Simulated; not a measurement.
Charge is removed step by step from the 5s down level of neutral roentgenium, starting from [Kr] 4d10 4f14 5s(up 1, down 1) 5p6 5d10 5f14 6s2 6p6 6d10 7s1. Calculated with a radial shooting solver on a logarithmic mesh with Libxc functionals: scalar-relativistic Kohn-Sham, LDA (Slater exchange, Perdew-Wang correlation), spin-polarised, spherical densities, finite nucleus; open shells are filled with parallel spins first (spin-orbit coupling, left out, can overturn this in heavy ions); Fermi nuclear charge, rms radius 6.05 fm (estimated from 0.836 A^(1/3) + 0.57 fm).

removed (e)  E - E(0) (eV)  eigenvalue (eV)  E minus straight line (eV)
0                    0.000          -732.95                       0.000
0.125               91.628          -735.83                      -1.301
0.25                183.62          -738.75                      -2.241
0.375               275.98          -741.71                      -2.812
0.5                 368.70          -744.70                      -3.012
0.625               461.81          -747.74                      -2.835
0.75                555.30          -750.81                      -2.277
0.875               649.17          -753.91                      -1.333
1                   743.43          -757.05                       0.000

Removing the whole electron costs 743.43 eV by Delta-SCF, against 732.95 eV from minus the eigenvalue at the starting occupation. Slater's transition state (half an electron removed) gives 744.70 eV. Integrating minus the eigenvalue over the occupation (Janak's theorem) gives 744.80 eV. In this scalar-relativistic scheme the density is built from large components alone, so the theorem holds only approximately. The mean slope of the eigenvalue, de/dn, is 24.1 eV per electron.

Time and hardware: 9 timed runs behind this took 0.51 to 0.56 s of wall time each (median 0.55 s), on one thread (processor not recorded).
